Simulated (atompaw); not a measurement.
vanadium: PAW (atompaw) pseudisation with PBE, non-relativistic reference atom.

```
Element                 : vanadium
Generator               : atompaw 4.2.0.5
Type                    : PAW
Functional              : PBE
Relativity              : non-relativistic
Frozen core             : [Ar]
Valence charge          : 5
Reference configuration : 3d3 4s1.75 4p0 (charge +0.25)
Partial waves           : 4s (bound): rc 2.35 bohr; 4s channel at 2.55 Ry: rc 2.60 bohr; 4p (bound, empty): rc 2.60 bohr; 4p channel at 0.75 Ry: rc 2.60 bohr; 3d (bound): rc 2.60 bohr; 3d channel at 2.35 Ry: rc 2.60 bohr
Local potential         : bessel scheme, radius 2.50 bohr
Core correction         : smooth core density matched at 2.40 bohr
Augmentation charge     : sinc compensation charge, radius 2.55 bohr; PAW radius 2.60 bohr; waves and projectors: custom rrkj vanderbiltortho
```

Task: Estimate the cutoffs (Ry, on a coarse ladder) from which the occupation-weighted sum of valence levels, in a spherical-Bessel basis at the reference potential, stays within 10 and 1 mRy of its value at 400 Ry.

Result: 15 Ry and 18 Ry.

Task: What does a ghost test show?

Result: No extra level below or beside the all-electron valence levels (s, p, d, f tested).

Task: Is the overlap operator S = 1 + Σ q|β⟩⟨β| positive definite (Bessel basis up to 400 Ry)?

Result: Yes: its lowest eigenvalue is 0.39 (s channel).

Task: Which valence shell sets the plane-wave cutoff?

Result: 3d: its level needs 15 Ry to come within 1 mRy, against 8 Ry for 4s.

Run time: the atompaw run behind this took 0.53 s of wall time on one thread (processor not recorded).
